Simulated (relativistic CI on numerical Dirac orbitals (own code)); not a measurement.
# Cn XCV: computed level list

These numbers are calculated, not measured: Dirac-Coulomb-Breit CI, separate exchange-only KLI orbitals for each configuration, model QED, unscaled Slater integrals (own radial code, finite nucleus).

CI space (outside the closed core [Ne]): 3s²3p⁶, 3s²3p⁵3d, 3s3p⁶3d, 3s²3p⁵4s, 3s²3p⁵4p, 3s²3p⁵4d, 3s²3p⁵4f, 3s3p⁶4s, 3s3p⁶4p, 3s²3p⁵5s, 3p⁶3d4p, 3s3p⁶4d, 3s3p⁶4f, 3s²3p⁵5p, 3s²3p⁵5d, 3s²3p⁵5f, 3s²3p⁵5g, 3s²3p⁵6s, 3s²3p⁵6p, 3s3p⁶5s, 3s²3p⁵6d, 3s3p⁶5p, 3p⁶3d², 3p⁵3d³, 3p⁵3d²4s, 3p⁵3d²4p, 3p⁵3d²4d, 3p⁵3d²4f, 3p⁶3d4s, 3p⁵3d4s², 3p⁵3d4s4p, 3p⁵3d4s4d, 3p⁵3d4s4f. Double excitations out of closed p, d and f shells are left out; levels of such configurations are missing from the list, as are those of other unlisted configurations, and high levels can miss mixing partners. These lack a partner that the ground configuration has and come out too high: 3s²3p⁵5s, 3s²3p⁵5p, 3s²3p⁵5d, 3s²3p⁵5f, 3s²3p⁵5g.

```csv
No.,Configuration,Term,J,E (Ry),%,Lifetime (s),jj configuration (%)
1,3s²3p⁶,¹S,0,0.000,100,,closed (100)
2,3s²3p⁵3d,³P°,0,30.360,100,,3p3/2^3 3d3/2 (100)
3,3s²3p⁵3d,³P°,1,31.941,58,2.26e-11,3p3/2^3 3d3/2 (100)
4,3s²3p⁵3d,³F°,3,31.985,54,1.15e-01,3p3/2^3 3d3/2 (100)
5,3s²3p⁵3d,³D°,2,32.642,53,1.39e-04,3p3/2^3 3d3/2 (100)
6,3s²3p⁵3d,³F°,4,69.928,100,1.32e-09,3p3/2^3 3d5/2 (100)
7,3s²3p⁵3d,¹D°,2,70.737,47,1.23e-09,3p3/2^3 3d5/2 (100)
8,3s²3p⁵3d,³D°,3,72.069,71,1.18e-09,3p3/2^3 3d5/2 (100)
9,3s²3p⁵3d,¹P°,1,75.722,60,1.12e-13,3p3/2^3 3d5/2 (100)
10,3s²3p⁵3d,³F°,2,246.425,74,4.24e-12,3p1/2 3p3/2^4 3d3/2 (100)
11,3s²3p⁵3d,³D°,1,251.449,49,5.80e-15,3p1/2 3p3/2^4 3d3/2 (100)
12,3s3p⁶3d,³D,1,277.669,100,3.46e-15,3s 3d3/2 (100)
13,3s3p⁶3d,³D,2,278.669,64,3.41e-15,3s 3d3/2 (100)
14,3s²3p⁵3d,³P°,2,285.704,47,4.18e-12,3p1/2 3p3/2^4 3d5/2 (100)
15,3s²3p⁵3d,³F°,3,286.277,44,4.19e-12,3p1/2 3p3/2^4 3d5/2 (100)
16,3s3p⁶3d,³D,3,316.475,100,3.44e-15,3s 3d5/2 (100)
17,3s3p⁶3d,¹D,2,318.450,64,3.44e-15,3s 3d5/2 (100)
18,3s²3p⁵4s,³P°,2,420.113,100,1.08e-12,3p3/2^3 4s (100)
19,3s²3p⁵4s,¹P°,1,420.676,67,3.34e-15,3p3/2^3 4s (100)
20,3s²3p⁵4p,³P,1,432.035,50,5.79e-15,3p3/2^3 4p1/2 (100)
21,3s²3p⁵4p,³D,2,432.193,50,5.80e-15,3p3/2^3 4p1/2 (100)
22,3s²3p⁵4p,³D,3,515.939,100,9.72e-15,3p3/2^3 4p3/2 (100)
23,3s²3p⁵4p,¹P,1,515.948,56,9.73e-15,3p3/2^3 4p3/2 (100)
24,3s²3p⁵4p,³P,2,516.729,67,9.45e-15,3p3/2^3 4p3/2 (100)
25,3s²3p⁵4p,¹S,0,519.484,65,1.04e-14,3p3/2^3 4p3/2 (100)
26,3s²3p⁵4d,³P°,0,529.994,100,3.14e-14,3p3/2^3 4d3/2 (100)
27,3s²3p⁵4d,³P°,1,530.605,56,6.02e-15,3p3/2^3 4d3/2 (100)
28,3s²3p⁵4d,³F°,3,530.620,53,3.06e-14,3p3/2^3 4d3/2 (100)
29,3s²3p⁵4d,³D°,2,531.150,54,3.00e-14,3p3/2^3 4d3/2 (100)
30,3s²3p⁵4d,³F°,4,546.207,100,4.28e-13,3p3/2^3 4d5/2 (100)
31,3s²3p⁵4d,¹D°,2,546.568,47,4.18e-13,3p3/2^3 4d5/2 (100)
32,3s²3p⁵4d,¹P°,1,546.579,61,7.90e-16,3p3/2^3 4d5/2 (100)
33,3s²3p⁵4d,³D°,3,547.014,71,4.19e-13,3p3/2^3 4d5/2 (100)
34,3s²3p⁵4f,³D,1,556.917,100,7.05e-16,3p3/2^3 4f5/2 (100)
35,3p⁶3d²,³F,2,557.424,69,,3d3/2^2 (100)
36,3s²3p⁵4f,³G,4,557.648,54,7.30e-16,3p3/2^3 4f5/2 (100)
37,3s²3p⁵4f,³D,2,557.965,51,7.16e-16,3p3/2^3 4f5/2 (98)
38,3s²3p⁵4f,³F,3,558.340,51,7.25e-16,3p3/2^3 4f5/2 (100)
39,3p⁶3d²,³P,0,560.787,63,,3d3/2^2 (100)
40,3s²3p⁵4f,³G,5,563.529,100,7.80e-16,3p3/2^3 4f7/2 (100)
41,3s²3p⁵4f,¹F,3,564.231,44,7.68e-16,3p3/2^3 4f7/2 (100)
42,3s²3p⁵4f,³F,4,564.816,71,7.78e-16,3p3/2^3 4f7/2 (100)
43,3s²3p⁵4f,¹D,2,565.237,62,7.79e-16,3p3/2^3 4f7/2 (98)
44,3p⁵3d³(2D),³D°,2,588.248,28,,3p3/2^3 3d3/2^3 (100)
45,3p⁵3d³(2D),³P°,1,589.275,25,,3p3/2^3 3d3/2^3 (99)
46,3p⁵3d³(2D),³F°,3,589.396,26,,3p3/2^3 3d3/2^3 (100)
47,3p⁵3d³(2D),³P°,0,589.536,53,,3p3/2^3 3d3/2^3 (100)
48,3p⁶3d²,³F,3,595.811,100,,3d3/2 3d5/2 (100)
49,3p⁶3d²,³P,2,597.170,50,,3d3/2 3d5/2 (100)
50,3p⁶3d²,¹G,4,597.468,78,,3d3/2 3d5/2 (100)
51,3p⁶3d²,³P,1,598.011,100,,3d3/2 3d5/2 (100)
52,3p⁵3d³(4F),⁵F°,3,625.347,37,,3p3/2^3 3d3/2^2 3d5/2 (100)
53,3p⁵3d³(4F),⁵G°,4,625.966,33,,3p3/2^3 3d3/2^2 3d5/2 (100)
54,3p⁵3d³(2P),³P°,2,626.277,21,,3p3/2^3 3d3/2^2 3d5/2 (100)
55,3p⁵3d³(2G),³H°,6,626.542,41,,3p3/2^3 3d3/2^2 3d5/2 (100)
56,3p⁵3d³(2F),³G°,5,626.784,35,,3p3/2^3 3d3/2^2 3d5/2 (100)
57,3p⁵3d³(4F),⁵D°,2,626.860,37,,3p3/2^3 3d3/2^2 3d5/2 (99)
58,3p⁵3d³(4F),⁵D°,1,626.937,38,,3p3/2^3 3d3/2^2 3d5/2 (100)
59,3p⁵3d³(2H),³H°,4,627.107,26,,3p3/2^3 3d3/2^2 3d5/2 (100)
60,3p⁵3d³(4F),³G°,3,627.124,41,,3p3/2^3 3d3/2^2 3d5/2 (100)
61,3p⁵3d³(4F),⁵D°,0,627.227,42,,3p3/2^3 3d3/2^2 3d5/2 (100)
62,3p⁵3d³(4F),³G°,4,627.868,38,,3p3/2^3 3d3/2^2 3d5/2 (100)
63,3p⁵3d³(4P),³D°,2,628.260,33,,3p3/2^3 3d3/2^2 3d5/2 (100)
64,3p⁵3d³(2P),³S°,1,628.450,31,,3p3/2^3 3d3/2^2 3d5/2 (100)
65,3p⁵3d³(2G),³G°,3,628.533,27,,3p3/2^3 3d3/2^2 3d5/2 (100)
66,3p⁵3d³(2G),¹H°,5,628.717,33,,3p3/2^3 3d3/2^2 3d5/2 (100)
67,3p⁵3d³(2D),³F°,4,630.764,49,,3p3/2^3 3d3/2^2 3d5/2 (100)
68,3p⁵3d³(2D),³P°,2,631.340,25,,3p3/2^3 3d3/2^2 3d5/2 (100)
69,3p⁵3d³(2H),³G°,3,632.154,51,,3p3/2^3 3d3/2^2 3d5/2 (100)
70,3p⁵3d³(4P),³D°,1,632.205,48,,3p3/2^3 3d3/2^2 3d5/2 (100)
```

Energies count from the lowest computed level; ° marks odd parity; lifetimes are radiative, by E1, M1, E2, M2, E3 decay to levels of this space only; some are left blank where a channel outside the calculation adds to the decay or the decay crosses a small, uncertain gap. Percentages are summed over parent terms; the parents shown are those of the largest component, closed shells are left out there. Filled j subshells are mostly left out of the jj labels.

The mean weight of the leading LS term, summed over parents, in these 70 levels is 58 %, and that of the leading jj configuration (from the same eigenvectors) 100 %, so jj coupling describes them better and the LS labels are nominal.

At this charge energies of transitions that change n are usually good to better than 1 %, and those within a shell (Δn = 0) to a few per cent.

LS names give the leading component of a level, which can be under half, so a name can repeat, a term be missing and a line seem to break the LS rules.

Timing: the run behind this needed 4.8 s of wall time on one thread of Arm Neoverse V1. The host was shared with other jobs.
